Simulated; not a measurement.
Nudged elastic band run: ClH₇MgN₂

The input (input.yaml):

```yaml
crystal:
  periodic: [false, false, false]
  atoms:
    - { symbol: Mg, position_ang: [-0.704292, -1.734667, -0.437858] }
    - { symbol: H, position_ang: [-0.214106, -1.006227, -1.936915] }
    - { symbol: Cl, position_ang: [-1.762786, -3.529554, 0.428061] }
    - { symbol: H, position_ang: [0.187249, 0.452408, 0.754237] }
    - { symbol: "N", position_ang: [-0.135269, -0.441076, 1.184761] }
    - { symbol: H, position_ang: [0.496845, 1.050236, -1.400141] }
    - { symbol: "N", position_ang: [0.673564, 1.708326, -0.636159] }
    - { symbol: H, position_ang: [-0.898956, -0.236274, 1.830449] }
    - { symbol: H, position_ang: [0.624826, -0.805651, 1.760723] }
    - { symbol: H, position_ang: [0.09226, 2.526418, -0.815293] }
    - { symbol: H, position_ang: [1.640765, 2.01586, -0.732067] }
magnetization:
  spin_polarized: true
basis:
  gaussian: { orbitals: "6-31G*" }
hamiltonian:
  xc: b3lyp
neb:
  order_check: false
  images: 5
  f_tol: 0.05
  max_iterations: 60
  initial_path: linear
  final_atoms:
    - { symbol: Mg, position_ang: [-0.84921556, -1.87487681, 0.39052449] }
    - { symbol: H, position_ang: [-0.14853181, -0.81096586, -2.04351453] }
    - { symbol: Cl, position_ang: [-1.7255976, -3.46180638, -0.87211879] }
    - { symbol: H, position_ang: [0.46143017, 1.29275668, 0.35270886] }
    - { symbol: "N", position_ang: [-0.14627641, -0.52406654, 1.53703284] }
    - { symbol: H, position_ang: [0.06518816, -0.20999264, -1.65380207] }
    - { symbol: "N", position_ang: [0.76257962, 2.09250619, -0.21462192] }
    - { symbol: H, position_ang: [-0.72454754, -0.00765573, 2.19520316] }
    - { symbol: H, position_ang: [0.77857337, -0.58783001, 1.95538586] }
    - { symbol: H, position_ang: [-0.00494662, 2.31933283, -0.84529326] }
    - { symbol: H, position_ang: [1.53144422, 1.77239726, -0.80170662] }
```

Command:

```bash
$ dft run input.yaml --threads 2 --pin off --max-ram 3072MiB --backend cpu --events-out ev --progress --plain --runs-dir out
```

Output, in part (warnings, iteration lines, the closing report on the highest movable image, with atoms numbered from 0):

```
NEB end point (image 0): max|allowed force component| = 6.116e-3 eV/Å (the criterion of neb.relax_end_points is 1.000e-2)
NEB end point (image 6): max|allowed force component| = 4.252e-3 eV/Å (the criterion of neb.relax_end_points is 1.000e-2)
NEB iter   1: max|band force component| = 6.694e0 eV/Å  barrier→ = 5.1316 eV  barrier← = 3.9074 eV  Δτ_max = 0.2000 Å  (201 SCF iters)
NEB iter   2: max|band force component| = 4.461e0 eV/Å  barrier→ = 2.9192 eV  barrier← = 1.6950 eV  Δτ_max = 0.2000 Å  (152 SCF iters)
NEB iter   3: max|band force component| = 2.735e0 eV/Å  barrier→ = 2.0878 eV  barrier← = 0.8636 eV  Δτ_max = 0.2000 Å  (150 SCF iters)
NEB iter   4: max|band force component| = 4.196e0 eV/Å  barrier→ = 1.5052 eV  barrier← = 0.2809 eV  Δτ_max = 0.1008 Å  (145 SCF iters)
NEB iter   5: max|band force component| = 1.155e0 eV/Å  barrier→ = 1.2856 eV  barrier← = 0.0613 eV  Δτ_max = 0.2000 Å  (147 SCF iters)
NEB iter   6: max|band force component| = 1.646e0 eV/Å  barrier→ = 1.5368 eV  barrier← = 0.3125 eV  Δτ_max = 0.1008 Å  (145 SCF iters)
NEB iter   7: max|band force component| = 7.055e-1 eV/Å  barrier→ = 1.2695 eV  barrier← = 0.0453 eV  Δτ_max = 0.1973 Å  (146 SCF iters)
NEB iter   8: max|band force component| = 4.035e-1 eV/Å  barrier→ = 1.2486 eV  barrier← = 0.0244 eV  CI = image 5  Δτ_max = 0.2000 Å  (146 SCF iters)
NEB iter   9: max|band force component| = 1.361e0 eV/Å  barrier→ = 1.2727 eV  barrier← = 0.0485 eV  CI = image 5  Δτ_max = 0.0999 Å  (147 SCF iters)
NEB iter  10: max|band force component| = 6.232e-1 eV/Å  barrier→ = 1.2519 eV  barrier← = 0.0276 eV  CI = image 5  Δτ_max = 0.1997 Å  (140 SCF iters)
NEB iter  11: max|band force component| = 6.970e-1 eV/Å  barrier→ = 1.2701 eV  barrier← = 0.0459 eV  CI = image 5  Δτ_max = 0.1003 Å  (145 SCF iters)
NEB iter  12: max|band force component| = 1.043e0 eV/Å  barrier→ = 1.2752 eV  barrier← = 0.0510 eV  CI = image 5  Δτ_max = 0.0500 Å  (145 SCF iters)
NEB iter  13: max|band force component| = 5.196e-1 eV/Å  barrier→ = 1.2763 eV  barrier← = 0.0520 eV  CI = image 5  Δτ_max = 0.1000 Å  (138 SCF iters)
NEB iter  14: max|band force component| = 3.590e-1 eV/Å  barrier→ = 1.2725 eV  barrier← = 0.0483 eV  CI = image 5  Δτ_max = 0.1002 Å  (144 SCF iters)
NEB iter  15: max|band force component| = 1.272e0 eV/Å  barrier→ = 1.2643 eV  barrier← = 0.0400 eV  CI = image 5  Δτ_max = 0.0500 Å  (145 SCF iters)
NEB iter  16: max|band force component| = 1.788e-1 eV/Å  barrier→ = 1.2628 eV  barrier← = 0.0385 eV  CI = image 5  Δτ_max = 0.0998 Å  (150 SCF iters)
NEB iter  17: max|band force component| = 3.212e-1 eV/Å  barrier→ = 1.2622 eV  barrier← = 0.0380 eV  CI = image 5  Δτ_max = 0.0502 Å  (142 SCF iters)
NEB iter  18: max|band force component| = 1.196e-1 eV/Å  barrier→ = 1.2626 eV  barrier← = 0.0384 eV  CI = image 5  Δτ_max = 0.1007 Å  (148 SCF iters)
NEB iter  19: max|band force component| = 1.434e-1 eV/Å  barrier→ = 1.2627 eV  barrier← = 0.0385 eV  CI = image 5  Δτ_max = 0.1008 Å  (144 SCF iters)
NEB iter  20: max|band force component| = 1.340e-1 eV/Å  barrier→ = 1.2629 eV  barrier← = 0.0387 eV  CI = image 5  Δτ_max = 0.1008 Å  (141 SCF iters)
NEB iter  21: max|band force component| = 1.974e-1 eV/Å  barrier→ = 1.2644 eV  barrier← = 0.0402 eV  CI = image 5  Δτ_max = 0.0502 Å  (144 SCF iters)
NEB iter  22: max|band force component| = 2.713e-1 eV/Å  barrier→ = 1.2650 eV  barrier← = 0.0408 eV  CI = image 5  Δτ_max = 0.0250 Å  (148 SCF iters)
NEB iter  23: max|band force component| = 1.110e-1 eV/Å  barrier→ = 1.2651 eV  barrier← = 0.0409 eV  CI = image 5  Δτ_max = 0.0500 Å  (137 SCF iters)
NEB iter  24: max|band force component| = 3.504e-1 eV/Å  barrier→ = 1.2646 eV  barrier← = 0.0403 eV  CI = image 5  Δτ_max = 0.0251 Å  (149 SCF iters)
NEB iter  25: max|band force component| = 1.056e-1 eV/Å  barrier→ = 1.2638 eV  barrier← = 0.0395 eV  CI = image 5  Δτ_max = 0.0501 Å  (147 SCF iters)
NEB iter  26: max|band force component| = 1.216e-1 eV/Å  barrier→ = 1.2631 eV  barrier← = 0.0388 eV  CI = image 5  Δτ_max = 0.0250 Å  (148 SCF iters)
NEB iter  27: max|band force component| = 1.028e-1 eV/Å  barrier→ = 1.2626 eV  barrier← = 0.0383 eV  CI = image 5  Δτ_max = 0.0250 Å  (145 SCF iters)
NEB iter  28: max|band force component| = 5.933e-2 eV/Å  barrier→ = 1.2620 eV  barrier← = 0.0378 eV  CI = image 5  Δτ_max = 0.0250 Å  (145 SCF iters)
NEB iter  29: max|band force component| = 7.384e-2 eV/Å  barrier→ = 1.2614 eV  barrier← = 0.0371 eV  CI = image 5  Δτ_max = 0.0250 Å  (150 SCF iters)
NEB iter  30: max|band force component| = 7.037e-2 eV/Å  barrier→ = 1.2607 eV  barrier← = 0.0365 eV  CI = image 5  Δτ_max = 0.0251 Å  (147 SCF iters)
NEB iter  31: max|band force component| = 9.124e-2 eV/Å  barrier→ = 1.2600 eV  barrier← = 0.0357 eV  CI = image 5  Δτ_max = 0.0125 Å  (137 SCF iters)
NEB iter  32: max|band force component| = 4.407e-2 eV/Å  barrier→ = 1.2597 eV  barrier← = 0.0354 eV  CI = image 5  Δτ_max = 0.0000 Å  (262 SCF iters)
Total energy: -21063.12453279 eV, -774.0555494814 hartree
Atom 0 at    -0.738800    -2.077165     0.537044 Å, force    -0.004836    -0.005014    -0.000650 eV/Å
Atom 1 at    -0.939966    -1.853678    -2.161243 Å, force     0.003053     0.003886    -0.004691 eV/Å
Atom 2 at    -1.288870    -4.153928     0.011857 Å, force     0.007360     0.004639    -0.001887 eV/Å
Atom 3 at     0.681767     1.510419     0.123555 Å, force     0.003058    -0.012903     0.003293 eV/Å
Atom 4 at    -0.279186    -0.309780     1.083979 Å, force     0.005958     0.010055     0.015011 eV/Å
Atom 5 at    -0.727194    -1.150487    -2.032552 Å, force    -0.002856     0.003269     0.008081 eV/Å
Atom 6 at     1.226980     2.376923     0.135980 Å, force    -0.012062    -0.007281    -0.003759 eV/Å
Atom 7 at    -0.975227     0.322625     1.472688 Å, force    -0.009768    -0.005004    -0.004097 eV/Å
Atom 8 at     0.584944    -0.105892     1.581439 Å, force    -0.001253    -0.003066    -0.002384 eV/Å
Atom 9 at     0.576503     3.123591    -0.107439 Å, force     0.008311     0.011154    -0.001489 eV/Å
Atom 10 at     1.879148     2.317169    -0.645510 Å, force     0.003036     0.000266    -0.007427 eV/Å
Dipole moment:    -0.118630     0.298092    -0.157493 e Å
```

It converged. The order of the stationary point at the top wasn't checked. The orbitals were unrestricted but ended closed-shell.

Final band (atoms are numbered from 1 in the order of the input):

```tsv
image	path coordinate (Å)	energy (kJ/mol)	Mg1–H2 (Å)	H4–N5 (Å)	H6–N7 (Å)
0	0.00	0.0	1.74	1.04	1.02
1	1.46	35.1	1.75	1.08	1.05
2	2.91	100.8	2.16	2.07	2.05
3	4.36	101.7	2.20	2.08	2.22
4	5.80	116.3	2.45	2.19	3.29
5	7.25	121.5	2.71	2.27	4.58
6	10.13	118.1	2.75	2.25	2.80
```

The run took 5.6 min on 2 threads of AMD EPYC 9R14 (Zen 4), on a shared host, peak memory 0.26 GiB.
